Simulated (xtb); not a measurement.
H5GeSi, charge +1, singlet, from a rough starting geometry (a state made from the parent by changing its charge); GFN2-xTB (xtb 6.7.1).

Input for xtb:
```
$ xtb mol.xyz --gfn 2 --chrg 1 --opt vtight --json

# file mol.xyz
7

Si    -1.27221619     0.08181514     0.00200693
Ge     1.29973313    -0.14730554    -0.00246846
H     -1.69793865    -0.73603097    -1.08420411
H     -1.38476707     1.57115783    -0.23814771
H     -1.53754449    -0.29380099     1.39501085
H      2.10694529    -1.46384897     0.07700563
H      2.45276840     0.89425058    -0.02531420
```

The log (banner, timings and long lists left out):

```
   ID    Z sym.   atoms
    1   14 Si     1
    2   32 Ge     2
    3    1 H      3-7

           -------------------------------------------------
          |                Calculation Setup                |
           -------------------------------------------------

           -------------------------------------------------
          |                 G F N 2 - x T B                 |
           -------------------------------------------------

          ...................................................
          :                      SETUP                      :
          :.................................................:
          :  # basis functions                  25          :
          :  # atomic orbitals                  23          :
          :  # shells                           11          :
          :  # electrons                        12          :
          :  max. iterations                   250          :
          :  Hamiltonian                  GFN2-xTB          :
          :  restarted?                      false          :
          :  GBSA solvation                  false          :
          :  PC potential                    false          :
          :  electronic temp.          300.0000000     K    :
          :  accuracy                    1.0000000          :
          :  -> integral cutoff          0.2500000E+02      :
          :  -> integral neglect         0.1000000E-07      :
          :  -> SCF convergence          0.1000000E-05 Eh   :
          :  -> wf. convergence          0.1000000E-03 e    :
          :  Broyden damping             0.4000000          :
          :  net charge                          1          :
          :  unpaired electrons                  0          :
          ...................................................

 iter      E             dE          RMSdq      gap      omega  full diag
   1     -5.4713964 -0.547140E+01  0.345E+01    1.18       0.0  T
   2     -5.5932085 -0.121812E+00  0.970E+00    3.11       1.0  T
   3     -5.6878195 -0.946110E-01  0.169E+01    2.01       1.0  T
   4     -5.7866560 -0.988365E-01  0.205E+00    2.85       1.0  T
   5     -5.7850808  0.157524E-02  0.155E+00    2.91       1.0  T
   6     -5.7874723 -0.239151E-02  0.698E-01    2.93       1.0  T
   7     -5.7876930 -0.220697E-03  0.128E-01    2.94       1.0  T
   8     -5.7877070 -0.140438E-04  0.993E-02    2.93       1.0  T
   9     -5.7877106 -0.362675E-05  0.358E-02    2.93       1.1  T
[...]
 * total energy  :    -5.7527998 Eh     change       -0.8561507E-05 Eh
 * total energy  :    -5.7528051 Eh     change       -0.5381567E-05 Eh
 * total energy  :    -5.7528126 Eh     change       -0.7486987E-05 Eh
 * total energy  :    -5.7527923 Eh     change        0.2031914E-04 Eh
 * total energy  :    -5.7528175 Eh     change       -0.2521262E-04 Eh
 * total energy  :    -5.7528198 Eh     change       -0.2311641E-05 Eh
 * total energy  :    -5.7528228 Eh     change       -0.2982481E-05 Eh
 * total energy  :    -5.7528253 Eh     change       -0.2490100E-05 Eh
 * total energy  :    -5.7528260 Eh     change       -0.6909639E-06 Eh
 * total energy  :    -5.7528259 Eh     change        0.8520787E-07 Eh
 * total energy  :    -5.7528261 Eh     change       -0.1931695E-06 Eh
 * total energy  :    -5.7528261 Eh     change       -0.2092358E-07 Eh
   *** GEOMETRY OPTIMIZATION CONVERGED AFTER 27 ITERATIONS ***
         :: total energy              -5.752826124019 Eh    ::
[...]

     #   Z          covCN         q      C6AA      α(0)
     1  14 Si       3.594     0.518    97.732    18.993
     2  32 Ge       2.684     0.250   215.436    28.631
     3   1 H        0.917     0.039     2.468     2.457
     4   1 H        0.917     0.043     2.415     2.431
     5   1 H        0.917     0.039     2.466     2.456
     6   1 H        0.920     0.056     2.244     2.343
     7   1 H        0.920     0.056     2.250     2.346

 Mol. C6AA /au·bohr⁶  :       1033.076894
 Mol. C8AA /au·bohr⁸  :      62869.706280
 Mol. α(0) /au        :         59.656009

Wiberg/Mayer (AO) data.
largest (>0.10) Wiberg bond orders for each atom

 ---------------------------------------------------------------------------
     #   Z sym  total        # sym  WBO       # sym  WBO       # sym  WBO
 ---------------------------------------------------------------------------
     1  14 Si   3.354 --     3 H    0.850     5 H    0.850     4 H    0.846
                             2 Ge   0.579     7 H    0.114     6 H    0.114
     2  32 Ge   2.435 --     6 H    0.834     7 H    0.833     1 Si   0.579
     3   1 H    0.999 --     1 Si   0.850
     4   1 H    0.998 --     1 Si   0.846
     5   1 H    0.998 --     1 Si   0.850
     6   1 H    0.997 --     2 Ge   0.834     1 Si   0.114
     7   1 H    0.997 --     2 Ge   0.833     1 Si   0.114
 ---------------------------------------------------------------------------

Topologies differ in total number of bonds
Writing topology from bond orders to xtbtopo.mol

molecular dipole:
                 x           y           z       tot (Debye)
 q only:       -0.506       0.046       0.024
   full:       -0.349       0.023       0.027       0.891
molecular quadrupole (traceless):
                xx          xy          yy          xz          yz          zz
 q only:        6.639      -1.200      -2.895       0.092      -0.271      -3.744
  q+dip:        6.318      -1.118      -2.459       0.074      -0.476      -3.859
   full:        4.494      -0.983      -3.404       0.168       0.876      -1.090

optimized geometry written to: xtbopt.xyz

           -------------------------------------------------
          | TOTAL ENERGY               -5.752826124019 Eh   |
          | GRADIENT NORM               0.000014760619 Eh/α |
          | HOMO-LUMO GAP               2.989777679383 eV   |
           -------------------------------------------------

normal termination of xtb
```
